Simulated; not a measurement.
The nickel ion Ni3+, configuration [Ar] 3d7.

Method: scalar-relativistic Kohn-Sham, AM05, spin-polarised, spherical densities, finite nucleus; open shells are filled with parallel spins first; Fermi nuclear charge, rms radius 3.7757 fm; computed with a radial shooting solver on a logarithmic mesh with Libxc functionals.

Energy parts (Ry):
total: -3031.90706
kinetic: 3073.16446
electron-nucleus: -7209.92440
Hartree: 1224.71512
exchange-correlation: -119.86223

Orbitals (lengths in bohr, moments of r in powers of bohr; <r^-3> diverges for s and p1/2):
\begin{tabular}{lrrr}
orbital & occ. & eigenvalue (Ry) & <r^-3> \\ \hline
1s up & 1 & -605.3564 & - \\
1s down & 1 & -605.3556 & - \\
2s up & 1 & -75.03648 & - \\
2s down & 1 & -74.89492 & - \\
2p up & 3 & -65.00914 & 622.1 \\
2p down & 3 & -64.90209 & 623.7 \\
3s up & 1 & -11.13746 & - \\
3s down & 1 & -10.87317 & - \\
3p up & 3 & -8.22597 & 81.52 \\
3p down & 3 & -7.96561 & 80.41 \\
3d up & 5 & -3.56385 & 7.960 \\
3d down & 2 & -3.31283 & 7.720 \\
4s up & 0 & -2.46415 & - \\
4s down & 0 & -2.38619 & - \\
4p up & 0 & -1.86399 & 8.664 \\
4p down & 0 & -1.80850 & 7.992 \\
\end{tabular}

The highest occupied level is 3d down at -45.073 eV. Summed over all electrons, <r^2> = 12.99 bohr^2, which gives a Langevin (diamagnetic) susceptibility term of -10.3 x 10^-6 cm^3/mol. The electron density at the nucleus is 1.969e+04 e/bohr^3 (large components only).

Cost: the run behind this needed 0.15 s on one thread of Arm Neoverse V2. The host was shared, so the time is rough.
